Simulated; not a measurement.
U LXXVIII, 15 electrons, occupied as [Ne] 3s2 3p3. All-electron calculation, scalar-relativistic Kohn-Sham, SCAN, spin-polarised, spherical densities, finite nucleus; open shells are filled with parallel spins first (spin-orbit coupling, left out, can overturn this in heavy ions); meta-GGA in the generalised Kohn-Sham scheme; Fermi nuclear charge, rms radius 5.8571 fm. Program: a radial shooting solver on a logarithmic mesh with Libxc functionals.

Normalised radial functions P(r) = r R(r), r in bohr:

| r | 2p up | 3s up | 3s down |
|---|---|---|---|
| 0.0008358 | 0.0300 | 0.5427 | 0.5420 |
| 0.001037 | 0.0424 | 0.6229 | 0.6222 |
| 0.001287 | 0.0599 | 0.7107 | 0.7098 |
| 0.001585 | 0.0835 | 0.8009 | 0.7999 |
| 0.001967 | 0.1177 | 0.8981 | 0.8971 |
| 0.002442 | 0.1656 | 0.9948 | 0.9936 |
| 0.00303 | 0.2324 | 1.0843 | 1.0830 |
| 0.003731 | 0.3209 | 1.1549 | 1.1534 |
| 0.00463 | 0.4464 | 1.1992 | 1.1977 |
| 0.005747 | 0.6167 | 1.1972 | 1.1957 |
| 0.007075 | 0.8343 | 1.1323 | 1.1308 |
| 0.008781 | 1.1280 | 0.9774 | 0.9760 |
| 0.0109 | 1.5007 | 0.7125 | 0.7113 |
| 0.01342 | 1.9373 | 0.3419 | 0.3410 |
| 0.01665 | 2.4627 | -0.1577 | -0.1580 |
| 0.02067 | 3.0288 | -0.7351 | -0.7347 |
| 0.02565 | 3.5748 | -1.3058 | -1.3043 |
| 0.03158 | 3.9954 | -1.7212 | -1.7191 |
| 0.0392 | 4.2127 | -1.8439 | -1.8412 |
| 0.04865 | 4.1051 | -1.4923 | -1.4892 |
| 0.0599 | 3.6516 | -0.6445 | -0.6408 |
| 0.07434 | 2.8743 | 0.6439 | 0.6449 |
| 0.09226 | 1.9509 | 1.9913 | 1.9906 |
| 0.1136 | 1.1309 | 2.8846 | 2.8820 |
| 0.141 | 0.5162 | 3.0303 | 3.0280 |
| 0.175 | 0.1781 | 2.3988 | 2.3998 |
| 0.2172 | 0.0435 | 1.4190 | 1.4234 |
| 0.2674 | 0.0075 | 0.6270 | 0.6316 |
| 0.3318 | 0.0007 | 0.1834 | 0.1859 |
| 0.4118 | 0.0000 | 0.0336 | 0.0344 |

2p up: eigenvalue -25003 eV, 0 radial nodes, <r> = 0.0527 bohr, 90 % of the charge inside 0.0860 bohr. 3s up: eigenvalue -11501.9 eV, 2 radial nodes at r = 0.0156, 0.0671 bohr, <r> = 0.138 bohr, 90 % of the charge inside 0.202 bohr. 3s down: eigenvalue -11436.5 eV, 2 radial nodes at r = 0.0156, 0.0671 bohr, <r> = 0.139 bohr, 90 % of the charge inside 0.202 bohr.

Empty levels of this run are not shown, since the potential may be unsettled where no density lies.

The calculation behind this needed 0.16 s of wall time on one thread (processor not recorded).
